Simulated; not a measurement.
Values are calculated unless marked as measured or tabulated.
Species: Cd2+. Configuration: [Kr] 4d10.

Code: a radial shooting solver on a logarithmic mesh with Libxc functionals. Model: Dirac Kohn-Sham, LDA (Slater exchange, Perdew-Wang correlation), spin-unpolarised, spherical densities, finite nucleus; Fermi nuclear charge, rms radius 4.6087 fm.

Energy parts (eV):
| part | energy |
|---|---|
| total | -152108.027 |
| kinetic | 159452.018 |
| electron-nucleus | -368310.961 |
| Hartree | 60808.107 |
| exchange-correlation | -4057.190 |

Orbitals (lengths in bohr, moments of r in powers of bohr):
orbital  occ.  eigenvalue (eV)     <r^2>
1s1/2       2        -26494.91  0.001252
2s1/2       2        -3949.418   0.02041
2p1/2       2        -3680.308   0.01521
2p3/2       4        -3488.128   0.01653
3s1/2       2        -751.0248    0.1473
3p1/2       2        -642.9979    0.1424
3p3/2       4        -608.6792    0.1513
3d3/2       4        -416.6844    0.1320
3d5/2       6        -409.7031    0.1347
4s1/2       2        -124.7819    0.8761
4p1/2       2         -90.0540     1.009
4p3/2       4         -84.1591     1.079
4d3/2       4         -31.1407     1.855
4d5/2       6         -30.4173     1.907

The highest occupied level is 4d5/2 at -30.417 eV. For comparison, the ionisation energy in NIST's Atomic Spectra Database is 37.47 eV (measured). In exact Kohn-Sham theory the highest level is minus the ionisation energy, but local and semilocal functionals leave it too shallow, through self-interaction and a potential that decays too fast; potentials with the right tail come closer.

Run on one thread of a shared host, so times are rough (Arm Neoverse V2): 0.1 s of CPU time, 0.1 s wall, 14 iterations on 2198 mesh points.
